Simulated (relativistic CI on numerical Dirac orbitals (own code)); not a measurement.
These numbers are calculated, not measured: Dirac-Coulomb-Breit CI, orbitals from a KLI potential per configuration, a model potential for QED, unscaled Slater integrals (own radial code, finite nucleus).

Configuration list (outside the closed core 1s2): 2s, 2p, 3s, 3p, 3d, 4s, 4p, 4d, 4f, 5s, 5p, 5d, 5f, 5g, 6s, 6p, 6d. Levels of other configurations are missing.

At this charge energies of transitions that change n are usually good to better than 1 %, and those within a shell (Δn = 0) to a few per cent.

Outline of the computed level scheme of Fr LXXXV. Lowest level of each configuration: 2s 2S_1/2 at 0.0 eV; 2p 2P°_1/2 at 258.1 eV; 3s 2S_1/2 at 16355.7 eV; 3p 2P°_1/2 at 16423.5 eV; 3d 2D_3/2 at 17388.9 eV; 4s 2S_1/2 at 21912.1 eV; 4p 2P°_1/2 at 21939.1 eV; 4d 2D_3/2 at 22342.5 eV; 4f 2F°_5/2 at 22449.1 eV.

Some strong electric-dipole decays among the lowest 15 levels: 3d 2D_5/2 → 2p 2P°_3/2 (3.3e+15 s⁻¹); 3d 2D_3/2 → 2p 2P°_1/2 (3.3e+15 s⁻¹); 3p 2P°_1/2 → 2s 2S_1/2 (1.6e+15 s⁻¹); 4d 2D_3/2 → 2p 2P°_1/2 (1.2e+15 s⁻¹); 4d 2D_5/2 → 2p 2P°_3/2 (1.1e+15 s⁻¹); 3p 2P°_3/2 → 2s 2S_1/2 (9.1e+14 s⁻¹); 4f 2F°_7/2 → 3d 2D_5/2 (7.2e+14 s⁻¹); 4f 2F°_5/2 → 3d 2D_3/2 (7.0e+14 s⁻¹).

Cost: the calculation behind this took 0.93 s of wall time on one thread (processor not recorded).
